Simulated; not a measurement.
Which isomer of C3H5FMg gives these data?

These gas-phase data were calculated for one isomer of C3H5FMg at PBE-D3(BJ)/def2-SVP (harmonic, unscaled wavenumbers; equilibrium rotational constants with average atomic masses):

| Property | Result |
| --- | --- |
| rotational constants | 32, 1.206, 1.171 GHz |
| all wavenumbers above 1500 cm⁻¹ | 3065, 3021, 3009, 3002, 2951, 1606 |
| dipole moment | 2.43 D (PBE0/def2-TZVPD) |

Candidates:

(1) `C/C=[CH]/[Mg][F]`, a singlet
(2) `C/C=[CH]\[Mg][F]`, a singlet

Problem. Which structure fits? Where the bands don't settle it, estimate the moments of inertia from typical bond lengths.

Solution. Candidate (1). The rotational constants decide: (2) would give 9.404, 1.775, 1.507 GHz.

The same quantities for all candidates:

```tsv
	rotational constants (GHz)	wavenumbers above 1500 cm⁻¹	dipole (D)	E above the lowest, PBE-D3(BJ)/def2-SVP (kcal/mol)
(1)	32, 1.206, 1.171	3065, 3021, 3009, 3002, 2951, 1606	2.43	0.8
(2)	9.404, 1.775, 1.507	3055, 3026, 3013, 2994, 2920, 1608	2.45	0.0
```

Programs: an electronic-structure code.

Run times: 6 timed runs behind this (inputs of 10 atoms) took 7.8 to 65 s of wall time each (median 17 s), on 2 threads of Arm Neoverse V1. Launch command: `dft run input.yaml --threads 2 --pin off --max-ram 4350MiB --events-out events.jsonl --progress --plain --runs-dir runs`. The hosts were shared, and the program was a development build.
